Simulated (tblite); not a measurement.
Species: C8H6FO (doublet state).
Numbering: `[F:1][CH2:2][C:3]#[C:4][C@@H:5]1[CH:6]=[C:7][O:8][CH:9]=[CH:10]1` (hydrogens: H11, H12 on C2; H13 on C5; H14 on C6; H15 on C9; H16 on C10)
Bond orders are those of one Lewis drawing.

Computed with GFN2-xTB (tblite), gas phase: L-BFGS steps from a force-field or distance-geometry start until the largest atomic force falls under 0.01 eV/Å.

Step 43: E = -783.3660 eV
```
atom  x, y, z in Å  |  force x, y, z in eV/Å
F1      4.0047   -0.1907   -0.8643   -0.003  -0.008   0.001
C2      3.2333    0.6056   -0.0427    0.015   0.002   0.002
C3      1.8302    0.2680   -0.1645    0.002  -0.002  -0.004
C4      0.6948   -0.0841   -0.3369    0.001  -0.005  -0.013
C5     -0.6832   -0.4501   -0.5942   -0.016  -0.023   0.008
C6     -1.5398    0.7492   -1.0444   -0.011   0.020   0.003
C7     -2.3416    1.2905   -0.1661    0.019   0.001   0.005
O8     -2.6462    0.8786    1.0541    0.022  -0.018   0.001
C9     -2.2677   -0.4135    1.3265    0.006   0.004  -0.011
C10    -1.3606   -1.0635    0.6078    0.022   0.003   0.015
H11     3.5956    0.4450    0.9799   -0.021   0.005   0.017
H12     3.4137    1.6422   -0.3538   -0.019   0.010   0.018
H13    -0.6648   -1.1703   -1.4251   -0.037  -0.010  -0.011
H14    -1.4201    1.1049   -2.0496   -0.005   0.000  -0.016
H15    -2.7829   -0.8173    2.1852    0.031   0.006  -0.020
H16    -1.0727   -2.0676    0.8766   -0.005   0.015   0.005
```

Step 44: E = -783.3663 eV
```
atom  x, y, z in Å  |  force x, y, z in eV/Å
F1      4.0043   -0.1889   -0.8636    0.002  -0.006   0.005
C2      3.2326    0.6067   -0.0416    0.005  -0.001   0.001
C3      1.8298    0.2675   -0.1642   -0.004  -0.001  -0.001
C4      0.6947   -0.0859   -0.3361   -0.004   0.003  -0.014
C5     -0.6836   -0.4512   -0.5949   -0.008  -0.027   0.009
C6     -1.5408    0.7472   -1.0453    0.007   0.016  -0.005
C7     -2.3364    1.2933   -0.1645    0.006   0.001   0.015
O8     -2.6368    0.8824    1.0569    0.005  -0.010   0.016
C9     -2.2665   -0.4121    1.3268    0.022  -0.007  -0.012
C10    -1.3626   -1.0648    0.6064    0.034  -0.001   0.006
H11     3.5944    0.4465    0.9814   -0.019   0.004   0.011
H12     3.4116    1.6436   -0.3525   -0.017   0.007   0.018
H13    -0.6635   -1.1711   -1.4259   -0.042  -0.010  -0.010
H14    -1.4257    1.1006   -2.0517    0.000   0.001  -0.026
H15    -2.7822   -0.8166    2.1849    0.026   0.014  -0.019
H16    -1.0771   -2.0704    0.8724   -0.012   0.016   0.007
```

Step 45: E = -783.3666 eV
```
atom  x, y, z in Å  |  force x, y, z in eV/Å
F1      4.0040   -0.1871   -0.8627    0.006   0.000   0.012
C2      3.2320    0.6078   -0.0403   -0.012  -0.003   0.001
C3      1.8293    0.2669   -0.1641   -0.011  -0.002   0.001
C4      0.6947   -0.0883   -0.3360   -0.008   0.009  -0.017
C5     -0.6842   -0.4529   -0.5958    0.005  -0.018  -0.001
C6     -1.5416    0.7455   -1.0463    0.026   0.007  -0.010
C7     -2.3305    1.2961   -0.1624   -0.008   0.004   0.019
O8     -2.6269    0.8861    1.0599   -0.012   0.004   0.027
C9     -2.2649   -0.4108    1.3268    0.038  -0.015  -0.008
C10    -1.3640   -1.0660    0.6051    0.041   0.001  -0.008
H11     3.5925    0.4481    0.9833   -0.016   0.001   0.002
H12     3.4091    1.6455   -0.3505   -0.014   0.000   0.017
H13    -0.6635   -1.1726   -1.4270   -0.044  -0.010  -0.008
H14    -1.4317    1.0965   -2.0540    0.005   0.000  -0.030
H15    -2.7807   -0.8153    2.1843    0.017   0.017  -0.010
H16    -1.0812   -2.0726    0.8683   -0.014   0.002   0.013
```

Step 46: E = -783.3670 eV
```
atom  x, y, z in Å  |  force x, y, z in eV/Å
F1      4.0045   -0.1847   -0.8609    0.010   0.009   0.019
C2      3.2311    0.6090   -0.0388   -0.033  -0.006   0.003
C3      1.8288    0.2656   -0.1645   -0.015  -0.002   0.003
C4      0.6947   -0.0915   -0.3371   -0.012   0.015  -0.021
C5     -0.6849   -0.4552   -0.5973    0.020   0.002  -0.019
C6     -1.5423    0.7440   -1.0475    0.041  -0.001  -0.016
C7     -2.3238    1.2990   -0.1598   -0.020   0.008   0.017
O8     -2.6163    0.8902    1.0638   -0.021   0.020   0.026
C9     -2.2623   -0.4090    1.3268    0.051  -0.019   0.000
C10    -1.3647   -1.0668    0.6035    0.040  -0.003  -0.018
H11     3.5897    0.4499    0.9859   -0.012  -0.003  -0.007
H12     3.4059    1.6476   -0.3476   -0.009  -0.007   0.013
H13    -0.6649   -1.1749   -1.4286   -0.043  -0.009  -0.006
H14    -1.4390    1.0920   -2.0571    0.011  -0.004  -0.020
H15    -2.7781   -0.8137    2.1836    0.005   0.015   0.006
H16    -1.0861   -2.0747    0.8640   -0.013  -0.017   0.020
```

Q: Estimate the geometry and energy of step 47. (The exact step hangs on the optimiser's Hessian estimate; all steps are aligned on step 46, rigid shifts and turns removed.)

A: E = -783.3675 eV, largest force 0.059 eV/Å
```
atom  x, y, z in Å  |  force x, y, z in eV/Å
F1      4.0065   -0.1817   -0.8578    0.010   0.019   0.028
C2      3.2295    0.6096   -0.0369   -0.049  -0.006   0.008
C3      1.8280    0.2629   -0.1664   -0.018  -0.001   0.004
C4      0.6946   -0.0958   -0.3403   -0.011   0.022  -0.027
C5     -0.6858   -0.4579   -0.6001    0.031   0.025  -0.039
C6     -1.5427    0.7432   -1.0486    0.048  -0.012  -0.016
C7     -2.3168    1.3020   -0.1567   -0.030   0.012   0.005
O8     -2.6062    0.8938    1.0678   -0.022   0.037   0.018
C9     -2.2583   -0.4071    1.3268    0.056  -0.015   0.013
C10    -1.3640   -1.0669    0.6018    0.029  -0.003  -0.026
H11     3.5845    0.4516    0.9893   -0.007  -0.010  -0.015
H12     3.4014    1.6496   -0.3432   -0.005  -0.015   0.006
H13    -0.6686   -1.1781   -1.4309   -0.039  -0.004  -0.005
H14    -1.4467    1.0884   -2.0603    0.019  -0.007  -0.006
H15    -2.7734   -0.8113    2.1833   -0.007   0.007   0.027
H16    -1.0894   -2.0753    0.8607   -0.005  -0.048   0.026
```

The energy changes by -0.0005 eV. The first-order estimate −F·Δx gives -0.0007 eV and the mean of the old and new forces, exact on a quadratic surface, -0.0005 eV. The step makes an angle of 77° with the force vector and moves no atom by more than 0.011 Å.

The cost below is that of the whole relaxation. The run took 0.47 s of wall time on an Arm Neoverse V2 with one thread, no GPU (shared host).
